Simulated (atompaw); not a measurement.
**nitrogen (N): PAW (atompaw) pseudisation with PBE, scalar-relativistic reference atom.**

atompaw 4.2.0.5 input, output lines left out:

```
N 7
GGA-PBE scalarrelativistic loggrid 1500 logderivrange -6 5 276
2 2 0 0 0 0
2 1 1
0 0 0
c
v
v
2
1.85 1.70 1.80 1.30
y
-3.3
n
y
0.75
n
y
0.25
y
0.6
n
custom polynom2 7 10 vanderbiltortho besselshape
bessel
1.85
1.85
1.85
1.85
1.85
1.85
```

All-electron outer shells of the reference configuration (PBE, scalar-relativistic, ld1.x):

| shell | level (eV) | outermost node (bohr) | outermost maximum (bohr) |
| --- | --- | --- | --- |
| 2s | -49.16 | 0.32 | 0.96 |
| 2p | -37.51 | – | 0.86 |

Results:

```
Cutoffs needed                                           : 18 Ry and 21 Ry (the cutoffs (Ry, on a coarse ladder) from which the occupation-weighted sum of valence levels, in a spherical-Bessel basis at the reference potential, stays within 10 and 1 mRy of its value at 400 Ry)
Ghost test                                               : no extra level below or beside the all-electron valence levels (s, p, d, f tested) (spherical-Bessel basis up to 400 Ry, 20 bohr box)
Lowest eigenvalue of the overlap operator                : 0.58 (s channel)
Overlap eigenvalues printed by atompaw (projector basis) : 0.0756, 0.885, 1.73, 38.1, 732, 6.19e+03
Share of each valence orbital outside the PAW sphere     : 2s 9 %, 2p 11 %
```

Generation and tests took about 0.73 s on one core of a shared server CPU.
